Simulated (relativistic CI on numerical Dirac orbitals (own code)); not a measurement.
# Charge states of curium

Calculated at this level of theory: Dirac-Coulomb-Breit CI, KLI orbitals optimised for each configuration, QED by a radiative potential, valence Slater integrals scaled by 0.9 (own radial code, finite nucleus).

Each species is treated in one configuration, given outside its closed core. Radial values are for the open shell of highest l, unscaled and averaged over j; ζ includes the Breit term. Labels give the leading LS character, summed over repeated terms.

| Ion | Configuration | Its lowest level | LS weight (%) | Next level | E (cm⁻¹) | F² (cm⁻¹) | F⁴ (cm⁻¹) | ζ (cm⁻¹) |
| --- | --- | --- | --- | --- | --- | --- | --- | --- |
| Cm²⁹⁺ | 4d¹⁰4f¹⁴5s²5p⁵ | ²P°3/2 | 100 | ²P°1/2 | 722110 |  |  | 481300 |
| Cm³⁰⁺ | 4d¹⁰4f¹⁴5s²5p⁴ | ³P2 | 69 | ¹S0 | 46711 | 168100 |  | 489300 |
| Cm³¹⁺ | 4d¹⁰4f¹⁴5s²5p³ | J = 3/2 (mixed) | 48 | ⁴S°3/2 | 710850 | 169000 |  | 497300 |
| Cm³²⁺ | 4d¹⁰4f¹⁴5s²5p² | ³P0 | 69 | ³P1 | 728090 | 170000 |  | 505400 |
| Cm³³⁺ | 4d¹⁰4f¹⁴5s²5p | ²P°1/2 | 100 | ²P°3/2 | 770440 |  |  | 513500 |
| Cm³⁴⁺ | 4d¹⁰4f¹⁴5s² | ¹S0 | 100 |  |  |  |  |  |
| Cm³⁵⁺ | 4d¹⁰4f¹⁴5s | ²S1/2 | 100 |  |  |  |  |  |
| Cm³⁶⁺ | 4d¹⁰4f¹⁴ | ¹S0 | 100 |  |  |  |  |  |
| Cm³⁷⁺ | 4d¹⁰4f¹³ | ²F°7/2 | 100 | ²F°5/2 | 121600 |  |  | 34650 |
| Cm³⁸⁺ | 4d¹⁰4f¹² | ? | ? | ? | ? | ? | ? | ? |
| Cm³⁹⁺ | 4d¹⁰4f¹¹ | ⁴I°15/2 | 80 | J = 9/2 (mixed) | 36089 | 345600 | 225400 | 36250 |
| Cm⁴⁰⁺ | 4d¹⁰4f¹⁰ | ⁵I8 | 56 | J = 5 (mixed) | 48867 | 349600 | 228200 | 37080 |
| Cm⁴¹⁺ | 4d¹⁰4f⁹ | J = 15/2 (mixed) | 38 | J = 9/2 (mixed) | 31455 | 353500 | 230900 | 37910 |
| Cm⁴²⁺ | 4d¹⁰4f⁸ | J = 6 (mixed) | 32 | J = 4 (mixed) | 13080 | 357400 | 233600 | 38760 |
| Cm⁴³⁺ | 4d¹⁰4f⁷ | J = 7/2 (mixed) | 21 | J = 7/2 (mixed) | 86969 | 361300 | 236400 | 39630 |
| Cm⁴⁴⁺ | 4d¹⁰4f⁶ | J = 0 (mixed) | 42 | ⁵D1 | 107200 | 365100 | 239100 | 40510 |
| Cm⁴⁵⁺ | 4d¹⁰4f⁵ | J = 5/2 (mixed) | 36 | J = 7/2 (mixed) | 110520 | 369000 | 241800 | 41400 |
| Cm⁴⁶⁺ | 4d¹⁰4f⁴ | J = 4 (mixed) | 42 | J = 2 (mixed) | 47115 | 372800 | 244400 | 42310 |
| Cm⁴⁷⁺ | 4d¹⁰4f³ | ⁴I°9/2 | 60 | J = 3/2 (mixed) | 61840 | 376600 | 247100 | 43230 |
| Cm⁴⁸⁺ | 4d¹⁰4f² | ³H4 | 80 | ³F2 | 37964 | 380400 | 249800 | 44170 |
| Cm⁴⁹⁺ | 4d¹⁰4f | ²F°5/2 | 100 | ²F°7/2 | 158460 |  |  | 45120 |
| Cm⁵⁰⁺ | 4d¹⁰ | ¹S0 | 100 |  |  |  |  |  |
| Cm⁵¹⁺ | 4d⁹ | ²D5/2 | 100 | ²D3/2 | 551120 |  |  | 220000 |
| Cm⁵²⁺ | 4d⁸ | ³F4 | 84 | J = 2 (mixed) | 37516 | 336600 | 229200 | 222900 |

(1) Fill in the row of Cm³⁸⁺.

Results:

(1) Its lowest level ³H6; LS weight (%) 94; Next level ³F4; E (cm⁻¹) 13354; F² (cm⁻¹) 341600; F⁴ (cm⁻¹) 222600; ζ (cm⁻¹) 35450.

Time and hardware: 24 timed runs behind this took 0.04 to 0.1 s of wall time each (median 0.07 s), on one thread (processor not recorded).
